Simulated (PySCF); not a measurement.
PySCF input file for Al(Cl)3(NH3) cation (AlCl3H3N), SMILES N.[Cl][Al]([Cl])[Cl] (of its parts, which are bonded in the computed structure), charge +1, multiplicity 2, ωB97X/def2-TZVP. Coordinates come from a r2SCAN-D4/def2-SVP optimisation of the neutral molecule; the cation was not relaxed, so all results are for the vertically ionised state. The multiplicity is an assumed one; no other spin state was optimised. The isomer is the one that the SMILES or the coordinates give; other isomers of the formula were not compared.

```python
import numpy as np
from pyscf import gto, scf, dft, lo
from pyscf.data import radii
from pyscf.prop.polarizability import uks as pol

mol = gto.M(
    atom='''
    Al    0.00000000   -0.00000000   -0.13726855
    Cl   -0.78539332    1.88519983    0.47268793
    Cl    2.02532760   -0.26242935    0.47268794
    Cl   -1.23993429   -1.62277048    0.47268793
    N     0.00000002   -0.00000001   -2.11169585
    H     0.34227938   -0.88354276   -2.51357419
    H     0.59403079    0.73819399   -2.51357419
    H    -0.93631013    0.14534874   -2.51357420
    ''',
    basis='def2-TZVP',
    charge=1,
    spin=1,
    max_memory=1600,
    verbose=4,
)
mf = dft.UKS(mol, xc='wb97x').density_fit(auxbasis='def2-universal-jkfit')
mf.grids.level = 3
mf.conv_tol = 1e-10
mf.max_cycle = 100
mf.kernel()
fine, coarse = mf.grids, dft.Grids(mol).set(level=1).build(with_non0tab=True)
for _ in range(3):  # follow internal instabilities
    mf.grids = coarse
    mo, _, stable, _ = mf.stability(return_status=True, nroots=4)
    mf.grids = fine
    if stable:
        break
    mf.kernel(mf.make_rdm1(mo, mf.mo_occ))
mf.analyze()

# [left out here: the lines that compute and print the populations, bond orders and multipoles]
```

Output:

```
PySCF version 2.14.0

[INPUT] verbose = 4
[INPUT] num. atoms = 8
[INPUT] num. electrons = 73
[INPUT] charge = 1
[INPUT] spin (= nelec alpha-beta = 2S) = 1
[INPUT] symmetry False subgroup None
[INPUT] Mole.unit = angstrom
[INPUT] Symbol           X                Y                Z      unit          X                Y                Z       unit  Magmom
[INPUT]  1 Al     0.000000000000   0.000000000000  -0.137268550000 AA    0.000000000000   0.000000000000  -0.259399965016 Bohr   0.0
[INPUT]  2 Cl    -0.785393320000   1.885199830000   0.472687930000 AA   -1.484178274863   3.562511368777   0.893250730088 Bohr   0.0
[INPUT]  3 Cl     2.025327600000  -0.262429350000   0.472687940000 AA    3.827314476523  -0.495919598548   0.893250748985 Bohr   0.0
[INPUT]  4 Cl    -1.239934290000  -1.622770480000   0.472687930000 AA   -2.343136220557  -3.066591770229   0.893250730088 Bohr   0.0
[INPUT]  5 N      0.000000020000  -0.000000010000  -2.111695850000 AA    0.000000037795  -0.000000018897  -3.990526814881 Bohr   0.0
[INPUT]  6 H      0.342279380000  -0.883542760000  -2.513574190000 AA    0.646814286286  -1.669653835742  -4.749966812875 Bohr   0.0
[INPUT]  7 H      0.594030790000   0.738193990000  -2.513574190000 AA    1.122555502659   1.394984467900  -4.749966812875 Bohr   0.0
[INPUT]  8 H     -0.936310130000   0.145348740000  -2.513574200000 AA   -1.769369713356   0.274669311151  -4.749966831773 Bohr   0.0

nuclear repulsion = 417.81947979336
number of shells = 75
number of NR pGTOs = 322
number of NR cGTOs = 197
basis = def2-TZVP
ecp = {}


[settings echo left out]
init E= -1680.07231905655
  alpha nocc = 37  HOMO = -0.419877388902044  LUMO = -0.00615474757070444
  beta  nocc = 36  HOMO = -0.429987181172058  LUMO = -0.419877388902042

WARN: HOMO -0.419877388902044 >= LUMO -0.419877388902042

cycle= 1 E= -1679.25667782805  delta_E= 0.816  |g|= 0.487  |ddm|= 1.53
  alpha nocc = 37  HOMO = -0.557981497363118  LUMO = -0.236654298821275
  beta  nocc = 36  HOMO = -0.555750726221582  LUMO = -0.520740905499672
  HOMO = -0.555750726222  LUMO = -0.5207409055  gap/eV = 0.95267
cycle= 2 E= -1679.3043397942  delta_E= -0.0477  |g|= 0.615  |ddm|= 0.804
  alpha nocc = 37  HOMO = -0.588620654150346  LUMO = -0.147991652887431
  beta  nocc = 36  HOMO = -0.582584343201406  LUMO = -0.474861031226208
  HOMO = -0.582584343201  LUMO = -0.474861031226  gap/eV = 2.93130
cycle= 3 E= -1679.46318782816  delta_E= -0.159  |g|= 0.0856  |ddm|= 0.327
  alpha nocc = 37  HOMO = -0.601216717502722  LUMO = -0.117110319076801
  beta  nocc = 36  HOMO = -0.581025281478932  LUMO = -0.446284059006299
  HOMO = -0.581025281479  LUMO = -0.446284059006  gap/eV = 3.66650
cycle= 4 E= -1679.47150924861  delta_E= -0.00832  |g|= 0.0393  |ddm|= 0.104
  alpha nocc = 37  HOMO = -0.602399816557431  LUMO = -0.110608989543394
  beta  nocc = 36  HOMO = -0.575985705939918  LUMO = -0.436812979451222
  HOMO = -0.57598570594  LUMO = -0.436812979451  gap/eV = 3.78708
cycle= 5 E= -1679.47429545022  delta_E= -0.00279  |g|= 0.0196  |ddm|= 0.0548
  alpha nocc = 37  HOMO = -0.60388417117436  LUMO = -0.10856481016177
  beta  nocc = 36  HOMO = -0.57327950330796  LUMO = -0.433926035516432
  HOMO = -0.573279503308  LUMO = -0.433926035516  gap/eV = 3.79200
cycle= 6 E= -1679.47572397859  delta_E= -0.00143  |g|= 0.0106  |ddm|= 0.0466
  alpha nocc = 37  HOMO = -0.605463928601278  LUMO = -0.10782255051965
  beta  nocc = 36  HOMO = -0.572489738523982  LUMO = -0.434441774786329
  HOMO = -0.572489738524  LUMO = -0.434441774786  gap/eV = 3.75648
cycle= 7 E= -1679.47632612958  delta_E= -0.000602  |g|= 0.0046  |ddm|= 0.0385
  alpha nocc = 37  HOMO = -0.605650871725056  LUMO = -0.107203208281025
  beta  nocc = 36  HOMO = -0.571795425571066  LUMO = -0.434584188548655
  HOMO = -0.571795425571  LUMO = -0.434584188549  gap/eV = 3.73371
cycle= 8 E= -1679.47646529404  delta_E= -0.000139  |g|= 0.00177  |ddm|= 0.0225
  alpha nocc = 37  HOMO = -0.605986191281403  LUMO = -0.107067807992411
  beta  nocc = 36  HOMO = -0.571887531229213  LUMO = -0.434796117113223
  HOMO = -0.571887531229  LUMO = -0.434796117113  gap/eV = 3.73045
cycle= 9 E= -1679.47648678337  delta_E= -2.15e-05  |g|= 0.001  |ddm|= 0.00836
  alpha nocc = 37  HOMO = -0.605881873419114  LUMO = -0.107041148176968
  beta  nocc = 36  HOMO = -0.571737449033149  LUMO = -0.434698542780666
  HOMO = -0.571737449033  LUMO = -0.434698542781  gap/eV = 3.72902
cycle= 10 E= -1679.47649516658  delta_E= -8.38e-06  |g|= 0.000889  |ddm|= 0.00416
  alpha nocc = 37  HOMO = -0.605882904200854  LUMO = -0.107052790477322
  beta  nocc = 36  HOMO = -0.571736220537518  LUMO = -0.43471124575743
  HOMO = -0.571736220538  LUMO = -0.434711245757  gap/eV = 3.72864
cycle= 11 E= -1679.47649954446  delta_E= -4.38e-06  |g|= 0.000961  |ddm|= 0.002
  alpha nocc = 37  HOMO = -0.605838805166341  LUMO = -0.107091320988491
  beta  nocc = 36  HOMO = -0.571725916918344  LUMO = -0.434714639876407
  HOMO = -0.571725916918  LUMO = -0.434714639876  gap/eV = 3.72827
[...]
pop of  1 Cl 6py       0.00006 | 0.00007
pop of  1 Cl 6pz       0.00003 | 0.00003
pop of  1 Cl 3dxy      0.00279 | 0.00324
pop of  1 Cl 3dyz      0.00239 | 0.00244
pop of  1 Cl 3dz^2     0.00143 | 0.00144
pop of  1 Cl 3dxz      0.00067 | 0.00063
pop of  1 Cl 3dx2-y2    0.00277 | 0.00323
pop of  1 Cl 4dxy      0.00027 | 0.00030
pop of  1 Cl 4dyz      0.00024 | 0.00026
pop of  1 Cl 4dz^2     0.00013 | 0.00014
pop of  1 Cl 4dxz      0.00007 | 0.00007
pop of  1 Cl 4dx2-y2    0.00027 | 0.00030
pop of  1 Cl 4f-3      0.00005 | 0.00012
pop of  1 Cl 4f-2      0.00006 | 0.00009
pop of  1 Cl 4f-1      0.00012 | 0.00010
pop of  1 Cl 4f+0      0.00010 | 0.00007
pop of  1 Cl 4f+1      0.00004 | 0.00002
pop of  1 Cl 4f+2      0.00006 | 0.00009
pop of  1 Cl 4f+3      0.00011 | 0.00020
pop of  2 Cl 1s        0.99999 | 0.99999
pop of  2 Cl 2s        0.99987 | 0.99987
pop of  2 Cl 3s        0.92012 | 0.91848
pop of  2 Cl 4s        0.00033 | 0.00046
pop of  2 Cl 5s        0.00008 | 0.00009
pop of  2 Cl 2px       0.99996 | 0.99996
pop of  2 Cl 2py       0.99997 | 0.99995
pop of  2 Cl 2pz       0.99997 | 0.99997
pop of  2 Cl 3px       0.86176 | 0.85460
pop of  2 Cl 3py       0.96657 | 0.62241
pop of  2 Cl 3pz       0.95411 | 0.95254
pop of  2 Cl 4px       0.00143 | 0.00122
pop of  2 Cl 4py       0.00130 | 0.00051
pop of  2 Cl 4pz       0.00086 | 0.00074
pop of  2 Cl 5px       0.00024 | 0.00032
pop of  2 Cl 5py       0.00004 | 0.00005
pop of  2 Cl 5pz       0.00006 | 0.00007
pop of  2 Cl 6px       0.00007 | 0.00007
pop of  2 Cl 6py       0.00005 | 0.00004
pop of  2 Cl 6pz       0.00003 | 0.00003
pop of  2 Cl 3dxy      0.00180 | 0.00251
pop of  2 Cl 3dyz      0.00035 | 0.00029
pop of  2 Cl 3dz^2     0.00143 | 0.00144
pop of  2 Cl 3dxz      0.00271 | 0.00278
pop of  2 Cl 3dx2-y2    0.00376 | 0.00396
pop of  2 Cl 4dxy      0.00023 | 0.00027
pop of  2 Cl 4dyz      0.00004 | 0.00004
pop of  2 Cl 4dz^2     0.00013 | 0.00014
pop of  2 Cl 4dxz      0.00027 | 0.00029
pop of  2 Cl 4dx2-y2    0.00031 | 0.00033
pop of  2 Cl 4f-3      0.00005 | 0.00012
pop of  2 Cl 4f-2      0.00003 | 0.00003
pop of  2 Cl 4f-1      0.00002 | 0.00001
pop of  2 Cl 4f+0      0.00010 | 0.00007
pop of  2 Cl 4f+1      0.00013 | 0.00012
pop of  2 Cl 4f+2      0.00010 | 0.00014
pop of  2 Cl 4f+3      0.00011 | 0.00020
pop of  3 Cl 1s        0.99999 | 0.99999
pop of  3 Cl 2s        0.99987 | 0.99987
pop of  3 Cl 3s        0.92012 | 0.91848
pop of  3 Cl 4s        0.00033 | 0.00046
pop of  3 Cl 5s        0.00008 | 0.00009
pop of  3 Cl 2px       0.99996 | 0.99995
pop of  3 Cl 2py       0.99996 | 0.99996
pop of  3 Cl 2pz       0.99997 | 0.99997
pop of  3 Cl 3px       0.92842 | 0.70694
pop of  3 Cl 3py       0.89993 | 0.77002
pop of  3 Cl 3pz       0.95410 | 0.95254
pop of  3 Cl 4px       0.00135 | 0.00077
pop of  3 Cl 4py       0.00139 | 0.00096
pop of  3 Cl 4pz       0.00086 | 0.00074
pop of  3 Cl 5px       0.00011 | 0.00014
pop of  3 Cl 5py       0.00017 | 0.00022
pop of  3 Cl 5pz       0.00006 | 0.00007
pop of  3 Cl 6px       0.00006 | 0.00006
pop of  3 Cl 6py       0.00006 | 0.00006
pop of  3 Cl 6pz       0.00003 | 0.00003
pop of  3 Cl 3dxy      0.00375 | 0.00395
pop of  3 Cl 3dyz      0.00185 | 0.00187
pop of  3 Cl 3dz^2     0.00143 | 0.00144
pop of  3 Cl 3dxz      0.00121 | 0.00120
pop of  3 Cl 3dx2-y2    0.00181 | 0.00252
pop of  3 Cl 4dxy      0.00031 | 0.00033
pop of  3 Cl 4dyz      0.00019 | 0.00020
pop of  3 Cl 4dz^2     0.00013 | 0.00014
pop of  3 Cl 4dxz      0.00013 | 0.00013
pop of  3 Cl 4dx2-y2    0.00023 | 0.00027
pop of  3 Cl 4f-3      0.00005 | 0.00012
pop of  3 Cl 4f-2      0.00010 | 0.00014
pop of  3 Cl 4f-1      0.00009 | 0.00008
pop of  3 Cl 4f+0      0.00010 | 0.00007
pop of  3 Cl 4f+1      0.00006 | 0.00005
pop of  3 Cl 4f+2      0.00003 | 0.00003
pop of  3 Cl 4f+3      0.00011 | 0.00020
pop of  4 N 1s        0.99997 | 0.99997
pop of  4 N 2s        0.65935 | 0.65989
pop of  4 N 3s        0.00059 | 0.00060
pop of  4 N 4s        0.00093 | 0.00094
pop of  4 N 5s        0.00006 | 0.00006
pop of  4 N 2px       0.65186 | 0.65213
pop of  4 N 2py       0.65186 | 0.65214
pop of  4 N 2pz       0.77671 | 0.77729
pop of  4 N 3px       0.00053 | 0.00062
pop of  4 N 3py       0.00053 | 0.00062
pop of  4 N 3pz       0.00143 | 0.00145
pop of  4 N 4px       0.00047 | 0.00048
pop of  4 N 4py       0.00047 | 0.00048
pop of  4 N 4pz       0.00075 | 0.00076
pop of  4 N 3dxy      0.00061 | 0.00062
pop of  4 N 3dyz      0.00061 | 0.00062
pop of  4 N 3dz^2     0.00020 | 0.00020
pop of  4 N 3dxz      0.00061 | 0.00062
pop of  4 N 3dx2-y2    0.00061 | 0.00062
pop of  4 N 4dxy      0.00001 | 0.00002
pop of  4 N 4dyz      0.00005 | 0.00005
pop of  4 N 4dz^2     0.00006 | 0.00006
pop of  4 N 4dxz      0.00005 | 0.00005
pop of  4 N 4dx2-y2    0.00001 | 0.00002
pop of  4 N 4f-3      0.00008 | 0.00008
pop of  4 N 4f-2      0.00003 | 0.00003
pop of  4 N 4f-1      0.00000 | 0.00001
pop of  4 N 4f+0      0.00033 | 0.00033
pop of  4 N 4f+1      0.00000 | 0.00001
pop of  4 N 4f+2      0.00003 | 0.00003
pop of  4 N 4f+3      0.00032 | 0.00032
pop of  5 H 1s        0.34638 | 0.34639
pop of  5 H 2s        0.00302 | 0.00304
pop of  5 H 3s        0.00228 | 0.00228
pop of  5 H 2px       0.00008 | 0.00008
pop of  5 H 2py       0.00033 | 0.00033
pop of  5 H 2pz       0.00025 | 0.00025
pop of  6 H 1s        0.34638 | 0.34638
pop of  6 H 2s        0.00302 | 0.00304
pop of  6 H 3s        0.00228 | 0.00228
pop of  6 H 2px       0.00017 | 0.00017
pop of  6 H 2py       0.00024 | 0.00024
pop of  6 H 2pz       0.00025 | 0.00025
pop of  7 H 1s        0.34639 | 0.34639
pop of  7 H 2s        0.00302 | 0.00304
pop of  7 H 3s        0.00228 | 0.00228
pop of  7 H 2px       0.00037 | 0.00037
pop of  7 H 2py       0.00004 | 0.00004
pop of  7 H 2pz       0.00025 | 0.00025
In total            37.00000 | 36.00000
 [note: PySCF takes these on meta-Lowdin orbitals]
 ** Mulliken atomic charges   ( Nelec_alpha | Nelec_beta ) **
charge of  0Al =      0.86170  (     6.03867      6.09963 )
charge of  1Cl =     -0.08242  (     8.71841      8.36401 )
charge of  2Cl =     -0.08248  (     8.71839      8.36409 )
charge of  3Cl =     -0.08244  (     8.71840      8.36404 )
charge of  4N =     -0.50023  (     3.74911      3.75112 )
charge of  5H =      0.29529  (     0.35234      0.35237 )
charge of  6H =      0.29530  (     0.35234      0.35236 )
charge of  7H =      0.29528  (     0.35234      0.35237 )

WARN: System has nonzero charge 1; the dipole moment is origin-dependent.
Location of origin: [0. 0. 0.]

Dipole moment(X, Y, Z, Debye): -0.00035,  0.00022, -6.43728
Mulliken charges [ 0.4583  0.0326  0.0325  0.0326 -0.5419  0.3286  0.3287  0.3287] spin [-0.0906  0.3641  0.364   0.3641 -0.0016  0.      0.      0.    ]
lowdin charges [-1.1717  0.5188  0.5188  0.5188 -0.0332  0.2162  0.2162  0.2162] spin [-1.960e-02  3.407e-01  3.406e-01  3.407e-01 -1.900e-03 -2.000e-04
 -2.000e-04 -2.000e-04]
meta_lowdin charges [ 0.8617 -0.0824 -0.0825 -0.0824 -0.5002  0.2953  0.2953  0.2953] spin [-0.061   0.3544  0.3543  0.3544 -0.002  -0.     -0.     -0.    ]
bond order Al1-Cl2: Mayer 1.124, Wiberg (Lowdin) 1.830
bond order Al1-Cl3: Mayer 1.124, Wiberg (Lowdin) 1.830
bond order Cl2-Cl3: Mayer 0.189, Wiberg (Lowdin) 0.191
bond order Al1-Cl4: Mayer 1.124, Wiberg (Lowdin) 1.830
bond order Cl2-Cl4: Mayer 0.189, Wiberg (Lowdin) 0.191
bond order Cl3-Cl4: Mayer 0.189, Wiberg (Lowdin) 0.191
bond order Al1-N5: Mayer 0.679, Wiberg (Lowdin) 0.928
bond order N5-H6: Mayer 0.880, Wiberg (Lowdin) 0.905
bond order N5-H7: Mayer 0.880, Wiberg (Lowdin) 0.905
bond order N5-H8: Mayer 0.880, Wiberg (Lowdin) 0.905
dipole / D [-3.0000e-04  2.0000e-04 -6.4373e+00] traceless quadrupole (Buckingham) / D A [[-6.85400e+00  1.00000e-04 -4.00000e-04]
 [ 1.00000e-04 -6.85240e+00 -0.00000e+00]
 [-4.00000e-04 -0.00000e+00  1.37064e+01]]
ESP charges [ 0.2721  0.0847  0.0849  0.086  -0.6211  0.3654  0.3653  0.3628]
Isotropic polarizability 211.443292967
Polarizability anisotropy 234.646678574
```

The run converged. The cycles shown belong to the first SCF, which was settling on a higher state, so their energies and gaps are not the final ones. After the stability check the run ended on an internally stable solution at −1679.509 hartree (⟨S²⟩ = 0.760), with the unpaired spin shared equally by the three Cl atoms of this threefold-symmetric structure. The populations, multipoles and polarizability (in bohr³) are those of that solution.

Cost: about 9 core-minutes (a rough figure).
